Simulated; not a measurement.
Values are calculated unless marked as measured or tabulated.
Hs V, configuration [Rn] 5f14 6d4. Code: a radial shooting solver on a logarithmic mesh with Libxc functionals. Model: Dirac Kohn-Sham, PBE, spin-unpolarised, spherical densities, finite nucleus; open shells fill j = l - 1/2 first; Fermi nuclear charge, rms radius 5.97 fm (estimated from 0.836 A^(1/3) + 0.57 fm). Some entries of the table are withheld. Estimate them.

| orbital | occ. | eigenvalue (hartree) | <r> (bohr) |
|---|---|---|---|
| 1s1/2 | 2 | -6376.561 | 0.01052 |
| 2s1/2 | 2 | -1273.882 | 0.04319 |
| 2p1/2 | 2 | -1239.015 | 0.03386 |
| 2p3/2 | 4 | -914.4469 | 0.04655 |
| 3s1/2 | 2 | -338.6464 | 0.1139 |
| 3p1/2 | 2 | -321.7885 | 0.1056 |
| 3p3/2 | 4 | -243.9828 | 0.1282 |
| 3d3/2 | 4 | -217.5296 | 0.1095 |
| 3d5/2 | 6 | -203.6281 | 0.1158 |
| 4s1/2 | 2 | -95.56689 | 0.2447 |
| 4p1/2 | 2 | -87.42858 | 0.2404 |
| 4p3/2 | 4 | -65.59690 | 0.2822 |
| 4d3/2 | 4 | -52.87918 | 0.2741 |
| 4d5/2 | 6 | -49.21832 | 0.2855 |
| 4f5/2 | 6 | -32.48976 | 0.2655 |
| 4f7/2 | 8 | -31.42994 | 0.2708 |
| 5s1/2 | 2 | -24.81220 | 0.4882 |
| 5p1/2 | 2 | -21.26114 | 0.4981 |
| 5p3/2 | 4 | -15.21311 | 0.5823 |
| 5d3/2 | 4 | -10.03154 | 0.6224 |
| 5d5/2 | 6 | -9.15839 | 0.6489 |
| 6s1/2 | 2 | -5.34651 | 1.026 |
| 6p1/2 | 2 | -4.14873 | 1.108 |
| 5f5/2 | 6 | -3.18439 | 0.7912 |
| 5f7/2 | 8 | -3.01890 | 0.8114 |
| 6p3/2 | 4 | -3.00979 | 1.340 |
| 6d3/2 | 4 | -1.65861 | (1) |
| 6d5/2 | 0 | -1.56251 | (2) |
| 7s1/2 | 0 | -1.54672 | (3) |
| 7p1/2 | 0 | -1.24406 | 2.616 |
| 7p3/2 | 0 | -1.04699 | 3.045 |

Answer. 
(1) 6d3/2 <r> (bohr): 1.721
(2) 6d5/2 <r> (bohr): 1.809
(3) 7s1/2 <r> (bohr): 2.319

Timing: the run behind this took 0.22 s on one thread of Arm Neoverse V2. The host was shared with other jobs.
